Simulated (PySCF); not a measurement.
## Core-level binding energies of HC(GeH3)3

Species: HC(GeH3)3, CH10Ge3.
Bonds: C1–Ge2, C1–Ge3, C1–Ge4. Hydrogens: H5 on C1; H6, H7, H8 on Ge2; H9, H10, H11 on Ge3; H12, H13, H14 on Ge4.

Computed with delta-SCF UKS SCAN, pcX-2 on the ionised atom, pcseg-1 elsewhere, spin-free X2C in PySCF 2.14.0. These are vertical core ionisation energies against the vacuum level, from separate self-consistent calculations with and without the core hole.

**Question.** What binding energy does each computed site have?

**Answer.** 
```
atom(s)   bonded to  level  binding energy (eV)  count
     C1  H and 3 Ge   C 1s               289.84      1
```

**Question.** Give the binding energy of C 1s of C1 in hartree and in kJ/mol.

**Answer.** 289.84 eV = 10.6514 Eh = 27965 kJ/mol.

**Question.** What is the longest wavelength that can ionise C 1s of C1 vertically?

**Answer.** λ = hc/E = 12398.42 eV Å / 289.84 eV = 42.777 Å.

No level of germanium is listed. Isolated species at its PBE0-D3(BJ)/def2-SVP geometry, gas phase.

Run time: the PySCF run behind this (14 atoms in its input) took 12 s (wall time) on one thread of Arm Neoverse V2, with a peak memory of 0.41 GiB. The host was shared with other jobs.
